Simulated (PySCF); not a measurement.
# Energy of Po⁺ (polonium, charge +1) between two integer charges

The 6p alpha orbital of [Xe] 4f14 5d10 6s2 6p3 is emptied in steps (occupation f), with all orbitals relaxed, ending at [Xe] 4f14 5d10 6s2 6p2. Computed with PySCF 2.14 in def2-TZVPPD with the def2 core potential (60 electrons) (7s6p4d2f, 59 functions), with a scalar-relativistic core potential. The exact energy is a straight line in f; departures are measured from the line between the end points of the same method.

```csv
f,UHF (eV),LDA (eV),PBE (eV),PBE0 (eV),r2SCAN (eV),LC-wPBE (eV),BHandHLYP (eV),wB97X (eV),HSE06 (eV),B3LYP (eV)
1,0.000,0.000,0.000,0.000,0.000,0.000,0.000,0.000,0.000,0.000
0.8,0.068,-0.665,-0.646,-0.468,-0.606,-0.048,-0.306,-0.095,-0.535,-0.519
0.6,0.101,-1.001,-0.970,-0.701,-0.901,-0.069,-0.459,-0.144,-0.803,-0.780
0.4,0.100,-1.003,-0.970,-0.699,-0.892,-0.066,-0.460,-0.146,-0.803,-0.781
0.2,0.066,-0.669,-0.647,-0.465,-0.590,-0.042,-0.307,-0.098,-0.535,-0.521
0,0.000,0.000,0.000,0.000,0.000,0.000,0.000,0.000,0.000,0.000
```

Problem. For wB97X, how does the orbital energy at f = 1 compare with the removal energy?

Solution. −ε = 17.001 eV against a total-energy difference of 17.587 eV. By Janak's theorem ε = ∂E/∂f, so the gap between them reflects the curvature. Along the path −ε is 17.225 (f = 0.8), 17.458 (f = 0.6), 17.701 (f = 0.4), 17.953 (f = 0.2) eV.

```tsv
method	E(f=0) − E(f=1) (eV)	−ε at f=1 (eV)	−ε at f=0.4 (eV)
UHF	17.475	17.907	17.386
LDA	18.045	13.902	18.873
PBE	17.837	13.807	18.645
PBE0	17.940	15.013	18.531
r2SCAN	18.074	14.257	18.858
LC-wPBE	17.991	17.683	18.062
BHandHLYP	17.804	15.895	18.185
wB97X	17.587	17.001	17.701
HSE06	17.911	14.570	18.581
B3LYP	17.862	14.623	18.510
```

Reference removal energy between the ground levels: 19.3 ± 1.7 eV (semi-empirical (NIST evaluation); NIST Atomic Spectra Database, ionization energies). The calculation has no spin-orbit coupling. UHF lacks correlation.

Cost: 10 timed runs behind this needed 0.75 to 15 s of wall time each (median 7.1 s), on one thread of Arm Neoverse V1. The hosts were shared, so the times are rough.
